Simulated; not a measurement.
# Nudged elastic band run: CH7ClNOSi

Input file:

```yaml
crystal:
  periodic: [false, false, false]
  atoms:
    - { symbol: Si, position_ang: [0.397264, 0.001444, 0.124468] }
    - { symbol: H, position_ang: [0.907435, 0.306885, 1.490984] }
    - { symbol: "N", position_ang: [1.656458, 0.317751, -0.999463] }
    - { symbol: H, position_ang: [2.617171, 0.052652, -0.783543] }
    - { symbol: H, position_ang: [1.479337, 0.283756, -2.003211] }
    - { symbol: H, position_ang: [-0.825641, 0.771003, -0.269129] }
    - { symbol: O, position_ang: [-0.07496, -1.657653, 0.121556] }
    - { symbol: C, position_ang: [-1.346327, -2.04268, 0.470371] }
    - { symbol: H, position_ang: [-1.495004, -1.921294, 1.670734] }
    - { symbol: H, position_ang: [-2.156534, -1.405559, 0.063435] }
    - { symbol: H, position_ang: [-1.501178, -3.11828, 0.284949] }
    - { symbol: Cl, position_ang: [-1.718023, -1.544224, 3.335949] }
magnetization:
  spin_polarized: true
  initial_magnetization: 1
basis:
  gaussian: { orbitals: "6-31G*" }
hamiltonian:
  xc: pbe
  dispersion: d4
neb:
  order_check: false
  images: 7
  f_tol: 0.05
  max_iterations: 60
  final_atoms:
    - { symbol: Si, position_ang: [0.07049665, -0.07606579, -0.04711503] }
    - { symbol: H, position_ang: [0.06354995, -0.05479714, 1.67375018] }
    - { symbol: "N", position_ang: [1.60742498, 0.10856399, -0.79909089] }
    - { symbol: H, position_ang: [2.34759702, -0.57776949, -0.64657982] }
    - { symbol: H, position_ang: [1.98172531, 1.04342946, -0.96109686] }
    - { symbol: H, position_ang: [-0.78211952, 1.07854981, -0.49998304] }
    - { symbol: O, position_ang: [-0.49070565, -1.5949713, -0.41794179] }
    - { symbol: C, position_ang: [-1.49773206, -2.27640654, 0.34466191] }
    - { symbol: H, position_ang: [-1.37021337, -2.11694729, 1.43091346] }
    - { symbol: H, position_ang: [-2.50532274, -1.93623448, 0.04471334] }
    - { symbol: H, position_ang: [-1.40472777, -3.35170633, 0.12534984] }
    - { symbol: Cl, position_ang: [-0.07997478, -0.20184389, 3.25951869] }
  initial_path:
    images:
      - { positions_ang: [[0.397264, 0.001444, 0.124468], [0.907435, 0.306885, 1.490984], [1.656458, 0.317751, -0.999463], [2.617171, 0.052652, -0.783543], [1.479337, 0.283756, -2.003211], [-0.825641, 0.771003, -0.269129], [-0.07496, -1.657653, 0.121556], [-1.346327, -2.04268, 0.470371], [-1.495004, -1.921294, 1.670734], [-2.156534, -1.405559, 0.063435], [-1.501178, -3.11828, 0.284949], [-1.718023, -1.544224, 3.335949]] }
      - { positions_ang: [[0.28858725, 0.00251685, 0.09254134], [0.67496928, 0.23264548, 1.54491058], [1.66033483, 0.25732251, -0.90573392], [2.51451284, -0.16570141, -0.78959476], [1.64269764, 0.4662601, -1.70318299], [-0.81389064, 0.86978554, -0.32329543], [-0.25011088, -1.59284712, -0.04701758], [-1.37859832, -2.11311659, 0.41908091], [-1.41116144, -1.99047091, 1.58349347], [-2.25915079, -1.58957423, 0.09291227], [-1.43773352, -3.17835631, 0.19686915], [-1.29045825, -1.15466291, 3.34611698]] }
      - { positions_ang: [[0.1799105, 0.0035897, 0.06061469], [0.44250356, 0.15840596, 1.59883716], [1.66421166, 0.19689402, -0.81200485], [2.41185469, -0.38405483, -0.79564653], [1.80605827, 0.64876421, -1.40315499], [-0.80214028, 0.96856808, -0.37746187], [-0.42526176, -1.52804125, -0.21559117], [-1.41086964, -2.18355319, 0.36779082], [-1.32731888, -2.05964782, 1.49625294], [-2.36176758, -1.77358946, 0.12238953], [-1.37428904, -3.23843262, 0.1087893], [-0.8628935, -0.76510181, 3.35628496]] }
      - { positions_ang: [[0.07123374, 0.00466255, 0.02868803], [0.21003783, 0.08416643, 1.65276373], [1.6680885, 0.13646554, -0.71827577], [2.30919653, -0.60240824, -0.80169829], [1.96941891, 0.83126831, -1.10312698], [-0.79038992, 1.06735062, -0.4316283], [-0.60041264, -1.46323537, -0.38416475], [-1.44314096, -2.25398978, 0.31650073], [-1.24347633, -2.12882472, 1.40901241], [-2.46438437, -1.95760469, 0.1518668], [-1.31084456, -3.29850893, 0.02070945], [-0.43532875, -0.37554072, 3.36645294]] }
      - { positions_ang: [[-0.03744301, 0.0057354, -0.00323863], [-0.02242789, 0.00992691, 1.70669031], [1.67196533, 0.07603705, -0.62454669], [2.20653838, -0.82076165, -0.80775006], [2.13277955, 1.01377242, -0.80309897], [-0.77863956, 1.16613316, -0.48579474], [-0.77556352, -1.39842949, -0.55273834], [-1.47541227, -2.32442637, 0.26521065], [-1.15963377, -2.19800163, 1.32177188], [-2.56700116, -2.14161993, 0.18134406], [-1.24740008, -3.35858524, -0.06737039], [-0.007764, 0.01402037, 3.37662091]] }
      - { positions_ang: [[-0.0104581, -0.0147149, -0.01420773], [-0.00093343, -0.0062541, 1.69845528], [1.65583024, 0.08416878, -0.66818274], [2.24180304, -0.76001361, -0.7674575], [2.09501599, 1.02118668, -0.84259844], [-0.77950955, 1.14423732, -0.48934181], [-0.70434905, -1.44756494, -0.5190392], [-1.48099222, -2.31242141, 0.28507346], [-1.21227867, -2.17773805, 1.34905728], [-2.55158155, -2.09027357, 0.14718638], [-1.286732, -3.35686551, -0.01919033], [-0.02581669, -0.03994569, 3.34734536]] }
      - { positions_ang: [[0.01652682, -0.0351652, -0.02517683], [0.02056103, -0.02243512, 1.69022025], [1.63969515, 0.09230052, -0.71181879], [2.2770677, -0.69926557, -0.72716494], [2.05725243, 1.02860094, -0.88209791], [-0.78037954, 1.12234149, -0.49288889], [-0.63313458, -1.4967004, -0.48534006], [-1.48657217, -2.30041646, 0.30493628], [-1.26492357, -2.15747446, 1.37634267], [-2.53616195, -2.0389272, 0.1130287], [-1.32606393, -3.35514579, 0.02898972], [-0.04386939, -0.09391176, 3.3180698]] }
      - { positions_ang: [[0.04351173, -0.05561549, -0.03614593], [0.04205549, -0.03861613, 1.68198521], [1.62356006, 0.10043226, -0.75545484], [2.31233236, -0.63851753, -0.68687238], [2.01948887, 1.0360152, -0.92159738], [-0.78124953, 1.10044565, -0.49643596], [-0.56192011, -1.54583585, -0.45164093], [-1.49215211, -2.2884115, 0.32479909], [-1.31756847, -2.13721087, 1.40362807], [-2.52074234, -1.98758084, 0.07887102], [-1.36539585, -3.35342606, 0.07716978], [-0.06192209, -0.14787783, 3.28879424]] }
      - { positions_ang: [[0.07049665, -0.07606579, -0.04711503], [0.06354995, -0.05479714, 1.67375018], [1.60742498, 0.10856399, -0.79909089], [2.34759702, -0.57776949, -0.64657982], [1.98172531, 1.04342946, -0.96109686], [-0.78211952, 1.07854981, -0.49998304], [-0.49070565, -1.5949713, -0.41794179], [-1.49773206, -2.27640654, 0.34466191], [-1.37021337, -2.11694729, 1.43091346], [-2.50532274, -1.93623448, 0.04471334], [-1.40472777, -3.35170633, 0.12534984], [-0.07997478, -0.20184389, 3.25951869]] }
```

Launched with:

```bash
$ dft run input.yaml --threads 4 --pin off --max-ram 5120MiB --backend cpu --events-out ev --progress --plain --runs-dir out
```

Output, in part (warnings, iteration lines, the closing report on the highest movable image, with atoms numbered from 0):

```
NEB end point (image 0): max|allowed force component| = 8.901e-3 eV/Å (the criterion of neb.relax_end_points is 1.000e-2)
NEB end point (image 8): max|allowed force component| = 2.821e-2 eV/Å (the criterion of neb.relax_end_points is 1.000e-2)
NEB iter   1: max|band force component| = 2.254e1 eV/Å  barrier→ = 3.4621 eV  barrier← = 3.6723 eV  Δτ_max = 0.2000 Å  (679 SCF iters)
NEB iter   2: max|band force component| = 1.604e0 eV/Å  barrier→ = 0.2939 eV  barrier← = 0.5041 eV  Δτ_max = 0.2000 Å  (250 SCF iters)
NEB iter   3: max|band force component| = 1.875e0 eV/Å  barrier→ = 0.1812 eV  barrier← = 0.3914 eV  Δτ_max = 0.1927 Å  (245 SCF iters)
NEB iter   4: max|band force component| = 1.859e0 eV/Å  barrier→ = 0.1377 eV  barrier← = 0.3479 eV  Δτ_max = 0.1993 Å  (244 SCF iters)
NEB iter   5: max|band force component| = 1.480e0 eV/Å  barrier→ = 0.1136 eV  barrier← = 0.3238 eV  Δτ_max = 0.2000 Å  (240 SCF iters)
NEB iter   6: max|band force component| = 1.208e0 eV/Å  barrier→ = 0.1596 eV  barrier← = 0.3698 eV  Δτ_max = 0.2000 Å  (246 SCF iters)
NEB iter   7: max|band force component| = 3.151e0 eV/Å  barrier→ = 0.5439 eV  barrier← = 0.7541 eV  Δτ_max = 0.0995 Å  (241 SCF iters)
NEB iter   8: max|band force component| = 1.198e0 eV/Å  barrier→ = 0.2061 eV  barrier← = 0.4163 eV  Δτ_max = 0.2000 Å  (247 SCF iters)
NEB iter   9: max|band force component| = 7.761e-1 eV/Å  barrier→ = 0.1480 eV  barrier← = 0.3582 eV  Δτ_max = 0.1471 Å  (251 SCF iters)
NEB iter  10: max|band force component| = 5.316e-1 eV/Å  barrier→ = 0.1425 eV  barrier← = 0.3528 eV  Δτ_max = 0.2000 Å  (245 SCF iters)
NEB iter  11: max|band force component| = 7.781e-1 eV/Å  barrier→ = 0.1264 eV  barrier← = 0.3366 eV  Δτ_max = 0.1006 Å  (240 SCF iters)
NEB iter  12: max|band force component| = 3.291e-1 eV/Å  barrier→ = 0.1190 eV  barrier← = 0.3293 eV  CI = image 4  Δτ_max = 0.0742 Å  (238 SCF iters)
NEB iter  13: max|band force component| = 1.513e-1 eV/Å  barrier→ = 0.1150 eV  barrier← = 0.3252 eV  CI = image 4  Δτ_max = 0.0378 Å  (232 SCF iters)
NEB iter  14: max|band force component| = 5.844e-2 eV/Å  barrier→ = 0.1143 eV  barrier← = 0.3245 eV  CI = image 4  Δτ_max = 0.0307 Å  (224 SCF iters)
NEB iter  15: max|band force component| = 4.407e-2 eV/Å  barrier→ = 0.1140 eV  barrier← = 0.3242 eV  CI = image 4  Δτ_max = 0.0000 Å  (806 SCF iters)
Total energy: -25072.62532886 eV, -921.4019859998 hartree
Atom 0 at     0.153672    -0.003244    -0.044679 Å, force    -0.003565     0.013550     0.007003 eV/Å
Atom 1 at     0.194368     0.029864     1.466818 Å, force     0.000422     0.000339    -0.009795 eV/Å
Atom 2 at     1.705172     0.281360    -0.715566 Å, force     0.036526    -0.007934     0.001704 eV/Å
Atom 3 at     2.526117    -0.232828    -0.398319 Å, force    -0.009728     0.001105     0.004915 eV/Å
Atom 4 at     1.831607     0.664384    -1.650620 Å, force    -0.019413     0.004764     0.000499 eV/Å
Atom 5 at    -0.784549     1.004934    -0.632671 Å, force     0.000661     0.000500    -0.005371 eV/Å
Atom 6 at    -0.413795    -1.578247    -0.356402 Å, force    -0.005725    -0.008014    -0.003436 eV/Å
Atom 7 at    -1.445876    -2.122182     0.425120 Å, force     0.001736     0.003120     0.007533 eV/Å
Atom 8 at    -1.208714    -2.006759     1.533103 Å, force     0.000852    -0.000993    -0.003528 eV/Å
Atom 9 at    -2.415095    -1.609457     0.268464 Å, force    -0.000233    -0.001662     0.000564 eV/Å
Atom 10 at    -1.532120    -3.199443     0.210059 Å, force    -0.001191    -0.001847     0.000423 eV/Å
Atom 11 at    -0.670788    -1.184580     3.401794 Å, force    -0.000343    -0.002928    -0.000512 eV/Å
Dipole moment:     0.233562     0.096856    -0.912754 e Å
```

It converged. A vibrational analysis at the climbing image gives one clearly imaginary mode, 183i cm⁻¹: a first-order saddle point.

Final band:

| image | path coordinate (Å) | energy (kcal/mol) |
| --- | --- | --- |
| 0 | 0.00 | 0.0 |
| 1 | 0.57 | 0.1 |
| 2 | 1.14 | 0.2 |
| 3 | 1.71 | 1.0 |
| 4 | 2.28 | 2.6 |
| 5 | 2.74 | 0.4 |
| 6 | 3.21 | -3.2 |
| 7 | 3.68 | -4.6 |
| 8 | 4.14 | -4.8 |

The run took 4 min on 4 threads of Arm Neoverse V1, with other jobs on the host, peak memory 0.2 GiB.
